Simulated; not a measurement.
The structure below was handed to an optimiser as a first guess. [HfI3]+ (intended: SMILES [I][Hf+]([I])[I]), every atom displaced at random, sigma 0.30 A.

```xyz
4

Hf     0.0398     0.1530    -0.0110
I     -2.2573    -1.6631    -0.1874
I     -0.3734     2.1160    -1.3945
I      2.5909    -0.6058     1.5930
```
Charge +1, spin multiplicity 1.

### Question
What does the optimisation end at, by PBE/def2-TZVP with def2 ECPs, restricted?

### Answer
After 9 energy evaluations the energy has fallen by 164.8 kJ/mol and the intended bonds are there. The end point (C3v): minimum.

Final geometry:
```xyz
4

Hf    -0.2599     0.3004     0.5333
I     -1.7927    -1.7122    -0.1857
I     -0.0902     2.0135    -1.4551
I      2.1428    -0.6017     1.1076
```

Spin–orbit coupling is left out, which matters for heavy atoms. Bonds are judged by distance (1.2 times the sum of covalent radii, 1.32 for bridging hydrogen, 1.5 where pieces are held stiffly; atoms across a flat four-ring of two O, N, S or halogen bridges, and doubly bridged s-block atoms, are not joined).
